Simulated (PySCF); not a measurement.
Species: C5H8GeS.
Atom-mapped SMILES: `[CH3:1][GeH2:2][c:3]1[cH:4][cH:5][cH:6][s:7]1` (hydrogens: H8, H9, H10 on C1; H11, H12 on Ge2; H13 on C4; H14 on C5; H15 on C6)

Level: PBE0/pcSseg-1 and CAM-B3LYP/def2-SVPD in PySCF, non-relativistic, on one gas-phase PBE0-D3(BJ)/def2-SVP geometry that isn't relaxed in the solvent. The solvent is an IEF-PCM continuum (cavity from Bondi-type radii × 1.2). The model holds no explicit solvent molecules, cavitation or dispersion. Spin–orbit coupling is left out although an atom past zinc is present.

Gas phase at PBE0/pcSseg-1: HOMO -6.87 eV, LUMO -0.63 eV, dipole 0.64 D.

Question: What does the continuum do to the energy, the frontier levels and the dipole at PBE0/pcSseg-1 in benzene and chloroform?

Answer: 
```json
{"solvent": "benzene", "ε": "2.271", "E(solvent) − E(gas) (kcal/mol)": "-1.25", "polarisation term (kcal/mol)": "-1.31", "distortion of the solute (kcal/mol)": "0.06", "HOMO (eV)": "-6.87", "LUMO (eV)": "-0.63", "dipole (D)": "0.72"}
{"solvent": "chloroform", "ε": "4.711", "E(solvent) − E(gas) (kcal/mol)": "-2.05", "polarisation term (kcal/mol)": "-2.19", "distortion of the solute (kcal/mol)": "0.14", "HOMO (eV)": "-6.88", "LUMO (eV)": "-0.65", "dipole (D)": "0.78"}
```

The first energy column is the sum of the next two and covers electrostatics alone. From benzene to chloroform the lowering changes by a factor 1.63, Onsager's factor (ε − 1)/(2ε + 1) by 1.55 and ε itself by 2.1.

Question: Which Hirshfeld charges (PBE0/pcSseg-1) respond most in benzene (means over atoms taken as equivalent)?

Answer: 
```tsv
atoms	environment	gas (e)	solvent (e)	change
S7	thiophene-type sulfur	+0.097	+0.092	-0.005
H15	aromatic hydrogen	+0.056	+0.060	+0.004
H14	aromatic hydrogen	+0.055	+0.058	+0.003
H13	aromatic hydrogen	+0.051	+0.054	+0.003
C3	substituted aromatic carbon	-0.130	-0.132	-0.002
C4	aromatic CH carbon	-0.076	-0.078	-0.002
```

Question: How do the nuclear quadrupole coupling constants eQVzz/h respond in benzene?

Answer: 
```
    nucleus  Q (barn)  gas (MHz)  solvent (MHz)  η gas  η solvent
73Ge at Ge2    -0.196     -21.55         -22.33   0.24       0.30
  33S at S7  -0.06781     -29.26         -29.13   0.47       0.47
```

Gas phase at CAM-B3LYP/def2-SVPD: HOMO -8.08 eV, LUMO 0.39 eV, dipole 0.64 D.

Question: What does the continuum do to the energy, the frontier levels and the dipole at CAM-B3LYP/def2-SVPD in benzene?

Answer: 
| solvent | ε | E(solvent) − E(gas) (kcal/mol) | polarisation term (kcal/mol) | distortion of the solute (kcal/mol) | HOMO (eV) | LUMO (eV) | dipole (D) |
| --- | --- | --- | --- | --- | --- | --- | --- |
| benzene | 2.271 | -1.14 | -1.19 | 0.05 | -8.06 | 0.41 | 0.73 |

Question: How does the static polarisability (CAM-B3LYP/def2-SVPD, frozen core, with the continuum's full static response) change?

Answer: 
```csv
medium,isotropic (au),principal values (au),⟨r²⟩ of the electrons (bohr²)
gas,105.9,"80.3, 106.8, 130.6",1465.4
benzene,122.8,"92.5, 126.5, 149.5",1464.8
```

The isotropic value in benzene is 1.16 times the gas-phase one; no cavity-field correction is applied. ⟨r²⟩ is taken about the centre of nuclear charge.

On an Arm Neoverse N1 with one thread (shared host), this took 54 s of wall time and 1.0 GiB of memory at its peak. This is the whole shielding run at PBE0/pcSseg-1 in chloroform, SCF included.

Shape of the structure used: `[CH3:1][GeH2:2][c:3]1[cH:4][cH:5][cH:6][s:7]1`: C1–Ge2–C3–C4 -117°.
